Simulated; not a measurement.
The thulium ion Tm4+, 65 electrons, occupied as [Kr] 4d10 4f11 5s2 5p5 6p1 (not the ground configuration).

Method: scalar-relativistic Kohn-Sham, PBE, spin-polarised, spherical densities, point nucleus; open shells are filled with parallel spins first (spin-orbit coupling, left out, can overturn this in heavy ions); computed with a radial shooting solver on a logarithmic mesh with Libxc functionals.

Energy parts (hartree):
| part | energy |
|---|---|
| total | -13562.4958 |
| kinetic | 14744.4451 |
| electron-nucleus | -33190.1253 |
| Hartree | 5166.0874 |
| exchange-correlation | -282.9030 |

Orbitals (lengths in bohr, moments of r in powers of bohr; <r^-3> diverges for s and p1/2; r(max) is where P^2 peaks; r(90%) holds 90 % of the orbital's charge):
| orbital | occ. | eigenvalue (hartree) | <r^-3> | r(90%) | r(max) | <r^4> |
|---|---|---|---|---|---|---|
| 1s up | 1 | -2181.252 | - | 0.0363 | 0.01261 | 8.073e-07 |
| 1s down | 1 | -2181.248 | - | 0.0363 | 0.01261 | 8.073e-07 |
| 2s up | 1 | -369.9601 | - | 0.131 | 0.07188 | 0.0001248 |
| 2s down | 1 | -369.9568 | - | 0.131 | 0.07188 | 0.0001248 |
| 2p up | 3 | -326.8901 | 15130 | 0.123 | 0.05855 | 0.00009543 |
| 2p down | 3 | -326.8858 | 15130 | 0.123 | 0.05855 | 0.00009542 |
| 3s up | 1 | -85.02938 | - | 0.324 | 0.2033 | 0.004695 |
| 3s down | 1 | -84.97362 | - | 0.324 | 0.2032 | 0.004687 |
| 3p up | 3 | -71.99026 | 3278 | 0.330 | 0.2002 | 0.004975 |
| 3p down | 3 | -71.93407 | 3282 | 0.329 | 0.2002 | 0.004965 |
| 3d up | 5 | -55.89545 | 432.8 | 0.311 | 0.1633 | 0.003893 |
| 3d down | 5 | -55.85197 | 433.3 | 0.311 | 0.1633 | 0.003882 |
| 4s up | 1 | -18.68493 | - | 0.713 | 0.4640 | 0.1128 |
| 4s down | 1 | -18.57110 | - | 0.713 | 0.4640 | 0.1128 |
| 4p up | 3 | -14.38989 | 747.1 | 0.766 | 0.4852 | 0.1489 |
| 4p down | 3 | -14.27794 | 746.0 | 0.766 | 0.4852 | 0.1490 |
| 4d up | 5 | -8.68696 | 83.46 | 0.852 | 0.5000 | 0.2260 |
| 4d down | 5 | -8.57569 | 83.30 | 0.852 | 0.5001 | 0.2265 |
| 4f up | 7 | -2.41281 | 12.95 | 1.17 | 0.4880 | 0.8989 |
| 4f down | 4 | -2.30186 | 12.87 | 1.18 | 0.4887 | 0.9383 |
| 5s up | 1 | -4.01896 | - | 1.67 | 1.064 | 3.378 |
| 5s down | 1 | -3.92838 | - | 1.68 | 1.067 | 3.444 |
| 5p up | 3 | -2.93092 | 114.3 | 1.93 | 1.195 | 5.945 |
| 5p down | 2 | -2.84996 | 112.2 | 1.94 | 1.200 | 6.105 |
| 6p up | 1 | -1.10405 | 23.50 | 4.26 | 2.870 | 143.5 |

The highest occupied level is 6p up at -30.043 eV. Spin moment in Bohr magnetons: 5. Summed over all electrons, <r^2> = 37.35 bohr^2, which gives a Langevin (diamagnetic) susceptibility term of -29.6 x 10^-6 cm^3/mol. The density falls to 0.001 e/bohr^3 at r = 4.05 bohr.

The calculation behind this took 0.42 s of wall time on one thread (processor not recorded).
